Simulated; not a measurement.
The numbers below are computed, except where a source is named.
Code: a radial shooting solver on a logarithmic mesh with Libxc functionals. Model: Dirac Kohn-Sham, PBE, spin-unpolarised, spherical densities, finite nucleus; open shells fill j = l - 1/2 first; Fermi nuclear charge, rms radius of each element as measured or else 0.836 A^(1/3) + 0.57 fm. Each species is in its NIST ground configuration. Rank Db+, Sg+, Bh+, Hs+, Rf+ by mean radius of the outermost orbital (bohr), largest first.

Answer. Rf+ 3.04, Db+ 2.92, Sg+ 2.81, Bh+ 2.72, Hs+ 2.62.

Cost: 10 timed runs behind this took 0.23 to 0.26 s of wall time each (median 0.24 s), on one thread (processor not recorded).
